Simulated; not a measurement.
trans-MnBr(phosphinine)(CO)4 (C9H5BrMnO4P), relaxed as a singlet with RKS PBE-D4/def2-SVP, starting from the GFN2-xTB geometry. Force threshold 0.03 eV/Å.

The restricted singlet is unstable towards broken spin symmetry in Hartree–Fock (as tested in another run); at PBE-D4/def2-SVP this wasn't settled. Another isomer (singlet) lies 0.26 eV lower at PBE0-D4/def2-TZVP; other spin states weren't run for this one.

Start:

```csv
atom,x (Å),y (Å),z (Å)
Br1,-3.8286,-0.8242,2.4266
C2,1.7965,0.5139,0.4285
C3,2.8757,0.7300,-0.4078
C4,2.8239,0.6028,-1.7878
C5,1.6730,0.2415,-2.4721
C6,0.4632,-0.0271,-1.8598
C7,-2.3351,1.3194,0.9377
C8,-1.3148,-2.0981,1.3734
C9,-2.6575,-0.8325,-0.3742
C10,-0.9351,0.0654,2.6493
Mn11,-1.6656,-0.3549,1.0546
O12,-2.8392,2.3392,0.9134
O13,-1.1779,-3.1988,1.6268
O14,-3.3536,-1.1485,-1.2176
O15,-0.5573,0.3123,3.6945
P16,0.2407,0.0562,-0.1534
H17,1.9206,0.6347,1.4987
H18,3.8167,1.0158,0.0435
H19,3.7221,0.7931,-2.3564
H20,1.7230,0.1642,-3.5502
H21,-0.3906,-0.3042,-2.4678
```

Task: Estimate the energy that the relaxation releases and the steps that it takes.

Result: 0.33 eV, in 6 steps; 15 s on 2 threads of AMD EPYC 7R13 on a shared host and a share (18 GiB) of an NVIDIA H100 80GB HBM3. No frequencies were taken in this run, so the end may be a saddle point.

Task: Does the start keep its bonding and symmetry?

Result: By distances, no bond broke or formed. The bond that changes most is Mn11–P16, from 2.29 to 2.20 Å (atoms count from 1). Point group C2 at the start, C2 at the end, both within 0.05 Å.

Task: Predict the relaxed structure.

Result: 
```tsv
atom	x (Å)	y (Å)	z (Å)
Br1	-3.7644	-0.8081	2.3848
C2	1.7164	0.5125	0.4932
C3	2.8099	0.7316	-0.3530
C4	2.7649	0.5921	-1.7510
C5	1.5996	0.2136	-2.4399
C6	0.3758	-0.0635	-1.8190
C7	-2.3187	1.3652	0.9234
C8	-1.2885	-2.1386	1.3614
C9	-2.6140	-0.8224	-0.4494
C10	-0.8495	0.0803	2.6434
Mn11	-1.6678	-0.3574	1.0565
O12	-2.7429	2.4372	0.8509
O13	-1.0688	-3.2544	1.5632
O14	-3.2084	-1.1138	-1.3987
O15	-0.3323	0.3554	3.6415
P16	0.1566	0.0341	-0.0997
H17	1.8339	0.6393	1.5808
H18	3.7652	1.0292	0.1106
H19	3.6793	0.7883	-2.3301
H20	1.6476	0.1292	-3.5384
H21	-0.4941	-0.3498	-2.4306
```
Bond lengths: 4 × C–C 1.40 to 1.41 Å; 4 × C–O 1.16 Å; 4 × C–Mn 1.84 to 1.85 Å; 2 × C–P 1.74 Å; 1 × Mn–P 2.20 Å; 1 × Br–Mn 2.52 Å; 5 × C–H 1.10 Å.
